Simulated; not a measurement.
Candidate structures and what became of them. OH3. Multiplicity 2 throughout.

Calculation: frozen-core CCSD(T)/def2-TZVP, unrestricted as run.

```json
[
 {"": "A", "start": "pyramidal, angles summing to 284°", "first stationary point": "minimum", "final structure": "same bonds, pyramidal, angles summing to 322°", "point group": "C3v", "ΔE (kcal/mol)": "0.0"},
 {"": "B", "start": "T-shaped", "first stationary point": "minimum", "final structure": "same bonds, pyramidal, angles summing to 322°", "point group": "C3v", "ΔE (kcal/mol)": "0.0"},
 {"": "C", "start": "trigonal planar", "first stationary point": "minimum", "final structure": "same bonds, pyramidal, angles summing to 322°", "point group": "C3v", "ΔE (kcal/mol)": "0.0"}
]
```

ΔE is the electronic energy of the final structure above the lowest one found. Bonds are judged by distance (1.2 times the sum of covalent radii, 1.32 for bridging hydrogen, 1.5 where pieces are held stiffly; atoms across a flat four-ring of two O, N, S or halogen bridges, and doubly bridged s-block atoms, are not joined). An optimiser finds the nearest stationary point, so a lower structure may exist.
B, C: The run left the plane of its flat start without a push: numerical noise or an electronic solution of lower symmetry broke it.
